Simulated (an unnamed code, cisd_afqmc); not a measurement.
System: C₂H₄Cl₂, charge 0, singlet. C2H4Cl2 (SMILES CC(Cl)Cl).
B3LYP-D3(BJ)/def2-TZVP minimum from the unnamed code:
```
C
H 1 1.0842
C 1 1.5083 2 112.86
H 3 1.0887 1 110.48 2 -180.00
H 3 1.0903 4 109.02 1 -120.46
H 3 1.0903 4 109.02 5 -119.09
Cl 1 1.7967 2 105.83 3 121.44
Cl 1 1.7967 2 105.83 3 -121.44
```
Charge 0, spin multiplicity 1.

Atomisation energy term by term, kcal/mol (programs: unnamed code, cisd_afqmc). UHF or UKS for unpaired electrons; spin-orbit terms are left out. Cores are frozen in correlated methods. Rows without X2C or -DK are non-relativistic. AFQMC is phaseless with a CISD trial state; ± is one standard error, without the phaseless bias. Outlying blocks are dropped, and bars are widened where a walk drifts. Over all cases where full CI ran beside it in this data, AFQMC minus full CI had a median of +0.1 mEh and passed +0.4 mEh in a tenth of the cases. CBS(X,Y): correlation extrapolated as X^-3, Hartree-Fock from the larger set. A bracket is a step between two methods taken in the basis named. '+ core + X2C': CCSD(T) terms for core correlation (cc-pwCVTZ, 1s frozen past Ne) and scalar relativity (cc-pVTZ-DK). Where a partner has so few electrons that a lower coupled-cluster level is exact, that level stands in.

```tsv
term	basis	kcal/mol
Hartree-Fock	cc-pV(Q+d)Z	489.38
CCSD correlation	CBS(cc-pV(T+d)Z,cc-pV(Q+d)Z)	166.85
(T)	CBS(cc-pV(T+d)Z,cc-pV(Q+d)Z)	12.83
CCSDT(Q) - CCSD(T)	cc-pV(D+d)Z	0.41
core correlation	cc-pwCVTZ	2.54
scalar relativity	X2C, cc-pVTZ-DK	-0.71
minus zero-point energy	B3LYP-D3(BJ)/def2-TZVP, harmonic	-35.91
sum: D0		635.4
```

The step beyond CCSD(T) by other levels: AFQMC/CISD in cc-pV(T+d)Z 0.06 ± 0.29 kcal/mol.
